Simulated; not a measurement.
Values are calculated unless marked as measured or tabulated.
Md XLVIII, configuration [Kr] 4d10 4f8 (the NIST ground configuration).

Level of theory: scalar-relativistic Kohn-Sham, BLYP, spin-unpolarised, spherical densities, point nucleus (a radial shooting solver on a logarithmic mesh with Libxc functionals).

Energy parts (eV):
total: -932783.74
kinetic: 1161671.20
electron-nucleus: -2303249.46
Hartree: 221813.94
exchange-correlation: -13019.43

Orbitals (lengths in bohr, moments of r in powers of bohr; <r^-3> diverges for s and p1/2):
| orbital | occ. | eigenvalue (eV) | <r^4> | <r^-3> | <r> |
|---|---|---|---|---|---|
| 1s | 2 | -148752.3 | 1.158e-07 | - | 0.01176 |
| 2s | 2 | -30496.50 | 0.00001508 | - | 0.04936 |
| 2p | 6 | -24730.96 | 0.00001543 | 71650 | 0.04749 |
| 3s | 2 | -9387.334 | 0.0005230 | - | 0.1274 |
| 3p | 6 | -7817.302 | 0.0006756 | 18230 | 0.1339 |
| 3d | 10 | -6674.653 | 0.0005243 | 1839 | 0.1223 |
| 4s | 2 | -3839.795 | 0.008974 | - | 0.2662 |
| 4p | 6 | -3305.166 | 0.01248 | 5531 | 0.2875 |
| 4d | 10 | -2859.293 | 0.01390 | 536.7 | 0.2911 |
| 4f | 8 | -2440.114 | 0.01125 | 130.8 | 0.2714 |

The highest occupied level is 4f at -2440.1 eV. For comparison, the ionisation energy in NIST's Atomic Spectra Database is 2390 eV (theoretical). In exact Kohn-Sham theory the highest level is minus the ionisation energy, but local and semilocal functionals leave it too shallow, through self-interaction and a potential that decays too fast; potentials with the right tail come closer. The density falls to 0.001 e/bohr^3 at r = 0.88 bohr. Summed over all electrons, <r^2> = 2.722 bohr^2, which gives a Langevin (diamagnetic) susceptibility term of -2.16 x 10^-6 cm^3/mol.

Beside tabulated values, note that spin-unpolarised runs miss the spin-polarisation part of the exchange energy of open shells, and scalar-relativistic runs lack spin-orbit coupling.

The calculation behind this took 0.14 s on one thread (processor not recorded).
